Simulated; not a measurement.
The numbers below are computed, except where a source is named.
Species: Bk45+. Configuration: [Kr] 4d10 4f6 (the NIST ground configuration). Level of theory: scalar-relativistic Kohn-Sham, r2SCAN, spin-polarised, spherical densities, finite nucleus; open shells are filled with parallel spins first (spin-orbit coupling, left out, can overturn this in heavy ions); meta-GGA in the generalised Kohn-Sham scheme; Fermi nuclear charge, rms radius 5.82 fm (estimated from 0.836 A^(1/3) + 0.57 fm) (a radial shooting solver on a logarithmic mesh with Libxc functionals).

X-ray form factor f0, the Fourier transform of the density (f0(0) = 52):

sin(theta)/lambda (1/angstrom)  f0 (electrons)
0.05                                    51.948
0.1                                     51.793
0.15                                    51.535
0.2                                     51.177
0.25                                    50.723
0.3                                     50.176
0.4                                     48.823
0.5                                     47.163
0.6                                     45.249
0.8                                     40.894
1                                       36.235
1.25                                    30.615
1.5                                     25.744
2                                       18.986

The calculation behind this needed 0.22 s of wall time on one thread (processor not recorded).
